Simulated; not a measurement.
Ho I, configuration [Xe] 4f11 6s2. All-electron calculation, scalar-relativistic Kohn-Sham, PBE, spin-polarised, spherical densities, point nucleus; open shells are filled with parallel spins first (spin-orbit coupling, left out, can overturn this in heavy ions). Program: a radial shooting solver on a logarithmic mesh with Libxc functionals.

Local quantities along the radius. ELF = 1/(1 + alpha^2) is the electron localisation function; alpha = (tau - tau_W)/tau_unif compares the Pauli kinetic energy density with that of the uniform gas (summed over spins); -r V(r) is the screened charge that the Kohn-Sham potential of spin up presents (atomic units); s = |grad rho|/(2 (3 pi^2)^(1/3) rho^(4/3)) is the reduced gradient; r v_xc is r times the local exchange-correlation potential of spin up (hartree bohr). tau is taken from the large components.

| r (bohr) | ELF | alpha | -r V(r) | s | r v_xc |
|---|---|---|---|---|---|
| 0.001216 | 0.999 | 0.02426 | 66.57 | 0.7797 | -0.1325 |
| 0.001427 | 0.999 | 0.02499 | 66.49 | 0.7261 | -0.1427 |
| 0.001675 | 0.999 | 0.02600 | 66.39 | 0.6816 | -0.1550 |
| 0.001965 | 0.999 | 0.02736 | 66.27 | 0.6451 | -0.1694 |
| 0.002325 | 0.999 | 0.02926 | 66.12 | 0.6145 | -0.1870 |
| 0.002728 | 0.999 | 0.03167 | 65.96 | 0.5921 | -0.2061 |
| 0.003201 | 0.999 | 0.03483 | 65.77 | 0.5758 | -0.2277 |
| 0.003757 | 0.998 | 0.03904 | 65.55 | 0.5652 | -0.2516 |
| 0.004444 | 0.998 | 0.04502 | 65.28 | 0.5601 | -0.2792 |
| 0.005215 | 0.997 | 0.05286 | 64.98 | 0.5608 | -0.3075 |
| 0.00612 | 0.996 | 0.06380 | 64.63 | 0.5671 | -0.3374 |
| 0.007182 | 0.994 | 0.07945 | 64.23 | 0.5793 | -0.3684 |
| 0.008496 | 0.989 | 0.1039 | 63.74 | 0.5984 | -0.4012 |
| 0.00997 | 0.981 | 0.1395 | 63.20 | 0.6227 | -0.4315 |
| 0.0117 | 0.963 | 0.1953 | 62.58 | 0.6522 | -0.4595 |
| 0.01373 | 0.925 | 0.2848 | 61.88 | 0.6843 | -0.4840 |
| 0.01624 | 0.839 | 0.4381 | 61.04 | 0.7140 | -0.5050 |
| 0.01906 | 0.692 | 0.6678 | 60.12 | 0.7247 | -0.5201 |
| 0.02237 | 0.508 | 0.9832 | 59.09 | 0.6968 | -0.5316 |
| 0.02625 | 0.371 | 1.302 | 57.93 | 0.6106 | -0.5421 |
| 0.0308 | 0.328 | 1.432 | 56.63 | 0.4766 | -0.5627 |
| 0.03644 | 0.387 | 1.259 | 55.13 | 0.3451 | -0.6161 |
| 0.04276 | 0.522 | 0.9578 | 53.55 | 0.2841 | -0.6962 |
| 0.05018 | 0.660 | 0.7170 | 51.81 | 0.2918 | -0.7805 |
| 0.05888 | 0.736 | 0.5987 | 49.90 | 0.3444 | -0.8491 |
| 0.06965 | 0.727 | 0.6124 | 47.69 | 0.4202 | -0.8928 |
| 0.08174 | 0.620 | 0.7827 | 45.41 | 0.4812 | -0.9041 |
| 0.09592 | 0.444 | 1.118 | 42.97 | 0.4796 | -0.8949 |
| 0.1126 | 0.342 | 1.388 | 40.37 | 0.3739 | -0.8973 |
| 0.1332 | 0.408 | 1.205 | 37.55 | 0.2406 | -0.9798 |
| 0.1563 | 0.586 | 0.8398 | 34.78 | 0.2209 | -1.109 |
| 0.1834 | 0.717 | 0.6279 | 31.92 | 0.3009 | -1.205 |
| 0.2152 | 0.724 | 0.6170 | 29.00 | 0.4320 | -1.224 |
| 0.2546 | 0.547 | 0.9099 | 25.92 | 0.5656 | -1.157 |
| 0.2987 | 0.285 | 1.583 | 22.97 | 0.5323 | -1.055 |
| 0.3506 | 0.263 | 1.675 | 20.10 | 0.2708 | -1.073 |
| 0.4114 | 0.498 | 1.004 | 17.37 | 0.1592 | -1.258 |
| 0.4866 | 0.694 | 0.6635 | 14.56 | 0.2493 | -1.398 |
| 0.5711 | 0.707 | 0.6432 | 12.07 | 0.3866 | -1.430 |
| 0.6702 | 0.600 | 0.8169 | 9.861 | 0.5205 | -1.367 |
| 0.7865 | 0.427 | 1.159 | 7.970 | 0.6002 | -1.259 |
| 0.9229 | 0.332 | 1.419 | 6.396 | 0.5731 | -1.175 |
| 1.092 | 0.391 | 1.248 | 5.067 | 0.5133 | -1.159 |
| 1.281 | 0.519 | 0.9636 | 4.043 | 0.5526 | -1.156 |
| 1.503 | 0.576 | 0.8587 | 3.203 | 0.6929 | -1.109 |
| 1.764 | 0.504 | 0.9928 | 2.518 | 0.9058 | -1.007 |
| 2.087 | 0.304 | 1.512 | 1.946 | 1.157 | -0.8666 |
| 2.449 | 0.143 | 2.447 | 1.532 | 1.273 | -0.7524 |
| 2.874 | 0.110 | 2.842 | 1.226 | 1.120 | -0.6797 |
| 3.373 | 0.230 | 1.831 | 1.054 | 0.9404 | -0.6942 |
| 3.99 | 0.607 | 0.8054 | 0.9293 | 1.036 | -0.7203 |
| 4.682 | 0.872 | 0.3836 | 0.7938 | 1.383 | -0.6841 |
| 5.495 | 0.947 | 0.2376 | 0.6356 | 1.967 | -0.5859 |
| 6.448 | 0.959 | 0.2075 | 0.5145 | 2.897 | -0.4956 |
| 7.628 | 0.936 | 0.2609 | 0.4330 | 4.626 | -0.4275 |
| 8.951 | 0.825 | 0.4609 | 0.3422 | 7.856 | -0.3409 |
| 10.5 | 0.424 | 1.167 | 0.2317 | 14.63 | -0.2314 |
| 12.33 | 0.050 | 4.354 | 0.1346 | 30.13 | -0.1346 |

On this mesh the ELF has minima near r = 0.031, 0.11, 0.35, 0.92, 2.9 bohr, which separate the shells, and maxima near 0.059 (0.74), 0.22 (0.72), 0.57 (0.71), 1.5 (0.58), 6.4 (0.96).

Timing: the calculation behind this needed 0.5 s (wall time) on one thread (processor not recorded).
